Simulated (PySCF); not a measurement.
Hg(NCO)2 at several levels of theory

Computed with PySCF 2.14.0 (density fitting, no spin-orbit coupling) at the geometry relaxed with r2SCAN:

```xyz
7
Hg(NCO)2 (singlet)
Hg    0.0000    0.0000    0.0000
N    -0.0208   -0.5954    1.8786
C    -0.0029   -0.0829    2.9797
O     0.0107    0.3067    4.0877
N     0.0208    0.5954   -1.8786
C     0.0029    0.0829   -2.9797
O    -0.0107   -0.3067   -4.0877
```

```csv
level,basis,state,HOMO (eV),gap (eV),charge on Hg1 (e),dipole about the centre of mass (D),largest force component (eV/Å)
r2SCAN,"Hg def2-SVP with ECP60, N def2-SVP, C def2-SVP, O def2-SVP",singlet,-7.20,4.66,0.73,0.00,0.02
PBE0,the same,singlet,-8.26,6.53,0.73,0.00,0.58
BP86,the same,singlet,-6.96,4.19,0.62,0.00,0.95
M06-L,the same,singlet,-7.12,4.73,0.87,0.00,0.63
B3LYP,the same,singlet,-7.95,5.98,0.68,0.00,0.42
r2SCAN,"Hg x2c-SVPall, N x2c-SVPall, C x2c-SVPall, O x2c-SVPall",singlet,-7.27,4.61,0.62,0.00,0.07
```

Charges are Mulliken's, which hang on the basis. The relaxation used the grid (50, 194), these runs (75, 302) or, all-electron (x2c bases, spin-free X2C Hamiltonian), (99, 590).

Question: What does r2SCAN with Hg def2-TZVP with ECP60, N def2-TZVP, C def2-TZVP, O def2-TZVP give here?

Answer: state singlet, HOMO (eV) -7.29, gap (eV) 4.65, charge on Hg1 (e) 0.79, dipole about the centre of mass (D) 0.00, largest force component (eV/Å) 0.47. Time: 24 s on 2 threads of Arm Neoverse V2 (shared host), from free ions and atoms.

In the first row's basis the gap widens with exact exchange: 4.2 to 4.7 eV for BP86, r2SCAN, M06-L (none); 6.0 to 6.5 eV for B3LYP, PBE0 (a fixed share).

No frequency check is given that shows the relaxed geometry to be a minimum.
